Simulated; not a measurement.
Program: an electronic-structure code.

The input (input.yaml):

```yaml
crystal:
  periodic: [false, false, false]
  atoms:
    - { symbol: B, position_ang: [0.051587, -0.299852, 0.188382] }
    - { symbol: "N", position_ang: [-0.002279, -0.109273, 1.612535] }
    - { symbol: H, position_ang: [-0.871908, -0.223465, 2.121342] }
    - { symbol: H, position_ang: [0.816382, -0.319968, 2.177038] }
    - { symbol: O, position_ang: [1.303974, -0.499668, -0.322564] }
    - { symbol: H, position_ang: [1.310339, -0.52992, -1.285589] }
    - { symbol: C, position_ang: [-1.257725, -0.160717, -0.677136] }
    - { symbol: H, position_ang: [-2.110127, -0.707712, -0.241438] }
    - { symbol: H, position_ang: [-1.5489, 0.905046, -0.698969] }
    - { symbol: H, position_ang: [-1.141146, -0.494329, -1.720126] }
    - { symbol: Cl, position_ang: [-0.132425, 2.992428, 1.235947] }
    - { symbol: H, position_ang: [-0.030172, 1.682031, 1.476077] }
basis:
  gaussian: { orbitals: def2-SVP }
hamiltonian:
  xc: r2scan
neb:
  order_check: false
  images: 7
  f_tol: 0.05
  max_iterations: 8
  final_atoms:
    - { symbol: B, position_ang: [0.051587, -0.299852, 0.188382] }
    - { symbol: "N", position_ang: [-0.002279, -0.109273, 1.612535] }
    - { symbol: H, position_ang: [-0.871908, -0.223465, 2.121342] }
    - { symbol: H, position_ang: [0.816382, -0.319968, 2.177038] }
    - { symbol: O, position_ang: [1.303974, -0.499668, -0.322564] }
    - { symbol: H, position_ang: [1.310339, -0.52992, -1.285589] }
    - { symbol: C, position_ang: [-1.257725, -0.160717, -0.677136] }
    - { symbol: H, position_ang: [-2.110127, -0.707712, -0.241438] }
    - { symbol: H, position_ang: [-1.5489, 0.905046, -0.698969] }
    - { symbol: H, position_ang: [-1.141146, -0.494329, -1.720126] }
    - { symbol: Cl, position_ang: [-0.132425, 2.992428, 1.235947] }
    - { symbol: H, position_ang: [-0.030172, 1.682031, 1.476077] }
  initial_path: idpp
```

Run as:

```bash
$ dft run input.yaml --threads 4 --pin off --max-ram 5120MiB --backend cpu --events-out ev --progress --plain --runs-dir out
```

Problem. What happens when this is run?

Solution. The program refused the input.

```
Error: invalid value for `neb.final_atoms`: is identical to crystal.atoms — the two endpoints must differ for a path to exist
```

The r2SCAN/def2-SVP path search behind this (12 atoms in its input) lasted 0.02 s of wall time on 4 threads of Arm Neoverse V2. The host was shared, and the program was a development build.
